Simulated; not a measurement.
`C[C](C)([GaH2])CO` and `C[CH](C)[GaH2]` differ in one atom or group.

PBE0-D4/def2-TZVP geometries, multiplicity 1. Each molecule was computed in one conformer, which needn't be the lowest.

Scalar relativity is left out up to krypton.

```tsv
property	`C[C](C)([GaH2])CO`
size of the dipole moment (PBE/def2-TZVPP) / D	2.65
size of the dipole moment (ωB97M-V/def2-TZVPP) / D	2.67
LUMO energy (ωB97M-V/def2-TZVPP) / eV	1.13
LUMO energy (PBE0/def2-TZVPP) / eV	-0.42
HOMO–LUMO gap (PBE0/def2-TZVPP) / eV	6.23
HOMO energy (PBE/def2-TZVPP) / eV	-5.53
```

Question: Give the same properties after the change, and the shifts. (Estimate.)

Answer: Computed: 
| property | `C[CH](C)[GaH2]` | shift |
| --- | --- | --- |
| size of the dipole moment (PBE/def2-TZVPP) / D | 0.82 | -1.83 |
| size of the dipole moment (ωB97M-V/def2-TZVPP) / D | 0.72 | -1.95 |
| LUMO energy (ωB97M-V/def2-TZVPP) / eV | 0.20 | -0.93 |
| LUMO energy (PBE0/def2-TZVPP) / eV | -1.45 | -1.03 |
| HOMO–LUMO gap (PBE0/def2-TZVPP) / eV | 5.73 | -0.50 |
| HOMO energy (PBE/def2-TZVPP) / eV | -6.02 | -0.49 |

With PBE0 the HOMO falls by 0.53 eV and the LUMO falls by 1.03 eV, so the gap narrows by about 0.50 eV. PBE moves the HOMO by -0.49 eV and ωB97M-V by -0.55 eV. Dipoles are sizes alone; their direction can turn.

Positive LUMOs are unbound, so they and the gaps depend on the basis.

Wall times of runs on species here (13 to 17 atoms): PBE0-D4/def2-TZVPP single point (2 runs), 3 to 4.4 s each on 2 to 4 threads, plus one NVIDIA H100 GPU for one of the runs; PBE0-D4/def2-TZVP vibrational analysis, 2.5 min on 4 threads. They ran on AMD EPYC 7R13 or Arm Neoverse V2. The hosts and some GPUs were shared with other jobs. The program was a development build.
